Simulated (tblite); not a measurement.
C₃H₁₂GaN, charge +1, doublet, geometry from GFN2-xTB (such geometries of metal compounds can be far from the true shape) (a state made from the parent by changing its charge; the spin is typed, not shown lowest); GFN1-xTB (tblite).

The tblite input:
```
$ tblite run mol.xyz --method gfn1 --charge 1 --spin 1 --efield 0,0,0.1 --json tblite.json --no-restart

# file mol.xyz
17

Ga    -0.12761066     0.06791887     0.10556535
C      0.09846380     2.11743806    -0.15772652
H      1.10663827     2.40200402     0.14550095
H     -0.63499817     2.62854333     0.46604024
H     -0.07419232     2.35843155    -1.20721581
C      0.47057043    -0.72886457     1.93691320
H      1.45108753    -0.32414651     2.18851695
H      0.50517334    -1.81505422     1.84998325
H     -0.26012447    -0.43625862     2.69065837
C     -1.80663314    -0.82594036    -0.74716333
H     -2.68370503    -0.51417658    -0.18039539
H     -1.69083510    -1.90863866    -0.69301676
H     -1.89089646    -0.49196369    -1.78154306
N      1.47170395    -0.69824946    -1.22470485
H      1.51099486    -1.71946812    -1.23639879
H      2.39805141    -0.37325413    -0.94028634
H      1.34240269    -0.39955609    -2.19357585
```

It wrote (shortened):

```
xTB calculator
 | screened Coulomb repulsion
 | Coulomb electrostatics
 |  * isotropic Klopman-Ohno-Mataga-Nishimoto electrostatics
 |  * onsite third-order electrostatics
 | DFT-D3(BJ) dispersion correction
 | Interactions (1)
 | [1] electric field

halogen bonding energy    0.0000000000000E+00 Eh
repulsion energy          2.1281915364772E-01 Eh
dispersion energy        -5.5568042779166E-03 Eh
interaction energy        0.0000000000000E+00 Eh
number of electrons       3.1000000000000E+01 e
integral cutoff           4.0000000000000E+01 bohr

------------------------------------------------------------
  cycle        total energy    energy error   density error
------------------------------------------------------------
      1     -16.77701880291  -1.6984281E+01   3.4699494E-01
      2     -16.79948926340  -2.2470460E-02   1.9966841E-01
      3     -16.73851997201   6.0969291E-02   1.4683096E-01
      4     -16.80989017097  -7.1370199E-02   6.6446152E-02
      5     -16.82573183620  -1.5841665E-02   4.5250242E-02
      6     -16.84046894324  -1.4737107E-02   2.6305432E-02
      7     -16.84606212802  -5.5931848E-03   1.3396790E-02
      8     -16.84707184337  -1.0097154E-03   9.4772040E-03
      9     -16.84789907211  -8.2722873E-04   4.0214517E-03
     10     -16.84807004086  -1.7096876E-04   1.1022532E-03
     11     -16.84808211556  -1.2074700E-05   3.2580949E-04
     12     -16.84808321562  -1.1000553E-06   8.4687279E-05
     13     -16.84808327049  -5.4866991E-08   4.5145389E-05
     14     -16.84808329274  -2.2256401E-08   3.1374185E-06
------------------------------------------------------------

electronic energy        -1.7055345642112E+01 Eh
total energy             -1.6848083292742E+01 Eh

Post processing:
 | Mayer-Wiberg bond orders

[Info] JSON dump of results written to 'tblite.json'
```
